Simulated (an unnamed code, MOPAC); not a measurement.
Molecule: InBr, charge 0, multiplicity 1. SMILES: [Br][In]
Coordinates optimised at B3LYP-D3(BJ)/def2-TZVP (unnamed code):
```xyz
2

In     0.0000     0.0000    -1.0815
Br     0.0000     0.0000     1.5141
```
Charge 0, spin multiplicity 1.

Wanted: vertical ionisation energy to the doublet, in eV. Set-up: def2 sets with scalar-relativistic core potentials past Kr; each state is the SCF solution reached for its charge and spin; UHF or UKS for open shells; STO-3G and 3-21G all-electron and non-relativistic; no spin-orbit coupling. First-principles rows: single points at B3LYP-D3(BJ) geometries (unnamed code). Semi-empirical rows: differences of heats of formation at the shared geometry for vertical values.

| species | coefficient | E at B3LYP/STO-3G (unnamed code), Eh | E at PBE0/def2-TZVPD (unnamed code), Eh | heat of formation at MNDO (MOPAC), kcal/mol |
|---|---|---|---|---|
| charge 1, doublet | +1 | -8230.64078 | -2763.74053 | 214.86 |
| charge 0, singlet | -1 | -8230.85569 | -2764.08018 | -5.77 |

 1 Eh = 27.2114 eV and 1 eV = 23.0605 kcal/mol.

Q: Compute it at each level from the table.

A: 
- B3LYP/STO-3G: the sum of coefficient times E is 0.21491 Eh, or 5.848 eV. Result: 5.85 eV.
- PBE0/def2-TZVPD: the sum of coefficient times E is 0.33965 Eh, or 9.242 eV. Result: 9.24 eV.
- MNDO: the sum of coefficient times heat of formation is 220.63 kcal/mol, or 9.57 eV.
